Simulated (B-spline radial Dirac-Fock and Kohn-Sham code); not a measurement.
Core and valence levels of U⁷⁷⁺

System: U⁷⁷⁺ in the configuration 1s2 2s2 2p6 3s2 3p3; nuclear rms radius 5.8571 fm (A = 238).

Calculated with a B-spline atomic structure program, using relaxed Dirac-Fock hole states (ΔSCF) with Breit and QED corrections and a finite nucleus. No correlation. Energies are counted from the vacuum level. Not every subshell is listed.

All terms are in eV, carry their sign (relaxation lowers the binding energy) and add up to the binding energy; ⟨r⟩ is the mean radius of the orbital in the initial state.

| subshell | −ε (Koopmans) | relaxation | Breit | QED | binding energy | ⟨r⟩ (bohr) |
| --- | --- | --- | --- | --- | --- | --- |
| K (1s) | 123671.0 | -36.03 | -472.98 | -256.90 | 122905.1 | 0.014 |
| L1 (2s) | 28837.9 | -6.80 | -57.86 | -43.68 | 28729.5 | 0.056 |
| L3 (2p3/2) | 24184.6 | -6.98 | -48.40 | -6.17 | 24123.0 | 0.055 |
| M1 (3s) | 11537.0 | -0.73 | -14.41 | -11.87 | 11509.9 | 0.138 |
| M2,3 (3p) | 10576.5 | -0.76 | -15.58 | -1.96 | 10558.2 | 0.143 |

For the deepest level, K (1s), the Breit terms make up -0.385 % of the binding energy, QED -0.209 % and orbital relaxation -0.029 %.

Going to the tabulated ground configuration of the next ion removes an electron from M2,3 (3p), computed at 10558.2 eV. NIST lists 10200 ± 120 eV as the ionisation energy of this species (theoretical), -358.20 eV from the computed value. Where a p, d or f shell is open in either ion the computed value averages over both j values and all terms, while the table refers to the lowest levels; that difference holds spin-orbit splitting (largest in heavy or highly charged ions), term energies where several electrons share open shells, and correlation, and it can reach 10 % or more.
